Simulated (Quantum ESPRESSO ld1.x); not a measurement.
Problem. The aim is neutral francium in [Rn] 7s1. This ld1.x (Quantum ESPRESSO 7.5) run was made with `OMP_NUM_THREADS=1 ld1.x < ld1.in > ld1.out`. Can the result be used? Name any fault.

```
 &input
    zed=87.0,
    iswitch=1,
    rel=1,
    dft='PBE',
    config='[Rn] 7s1',
    verbosity='high',
    rmax=1.0,
    prefix='ld1',
    max_out_wfc=37,
    file_charge='ld1.rho',
 /
```

Output (excerpt):

```
     Program LD1 v.7.5 starts

     Message from routine scf:
     warning: at least one error in KS equations
     --------------------------- All-electron run ----------------------------

     scalar relativistic calculation

     atomic number is 87.00
     dft =PBE   lsd =0 sic =0 latt =0  beta=0.20 tr2=1.0E-14
     Exchange-correlation= PBE
                           (   1   4   3   4   0   0   0)
     mesh =1559 r(mesh) =   0.99809 a.u. xmin = -8.00 dx = 0.00800
     1 Ry =  13.60569312 eV, c = 137.03599908

     n l     nl                  e(Ry)          e(Ha)          e(eV)
     1 0     1S 1( 2.00)   -7502.570712425   -3751.285356213-102077.6747468
     2 0     2S 1( 2.00)   -1411.202670263    -705.601335132 -19200.3904660
     2 1     2P 1( 6.00)   -1199.758072815    -599.879036407 -16323.5401606
     3 0     3S 1( 2.00)    -382.688420318    -191.344210159  -5206.7412086
     3 1     3P 1( 6.00)    -323.086668040    -161.543334020  -4395.8180575
     4 0     4S 1( 2.00)    -126.481139388     -63.240569694  -1720.8635684
     4 1     4P 1( 6.00)    -106.825572654     -53.412786327  -1453.4359592
     3 2     3D 1(10.00)    -267.202716215    -133.601358108  -3635.4781585
     5 0     5S 1( 2.00)     -57.324206550     -28.662103275   -779.9355628
     5 1     5P 1( 6.00)       0.000000000       0.000000000      0.0000000
     4 2     4D 1(10.00)     -85.618683664     -42.809341832  -1164.9015355
     6 0     6S 1( 2.00)       0.000000000       0.000000000      0.0000000
     5 2     5D 1(10.00)       0.000000000       0.000000000      0.0000000
     4 3     4F 1(14.00)     -62.627001533     -31.313500767   -852.0837641
     6 1     6P 1( 6.00)     -48.072569402     -24.036284701   -654.0606269
     7 0     7S 1( 1.00)     -50.080216459     -25.040108229   -681.3760567

     final scf error:  9.2E-15 reached in  26 iterations

     Etot =  -48341.205224 Ry,  -24170.602612 Ha, -657715.603467 eV

     Ekin =   55073.203978 Ry,   27536.601989 Ha,  749309.112626 eV
     Encl = -117714.681884 Ry,  -58857.340942 Ha,-1601589.837785 eV
     Eh   =   15108.344935 Ry,    7554.172468 Ha,  205559.504783 eV
     Exc  =    -808.072253 Ry,    -404.036126 Ha,  -10994.383091 eV
```

Solution. No (not converged). The line at issue: rmax=1.0. The mesh cuts the orbital tails; the cycle ends with warnings and the numbers are not to be used. The sound input gives -24258.603 hartree.

Cost: of two timed runs behind this (1 unconverged or failed), the shorter lasted 0.84 s of wall time and the longer 1 s, on one thread of Intel Xeon at 2.6 GHz. The hosts were shared with other jobs, which can slow a run.
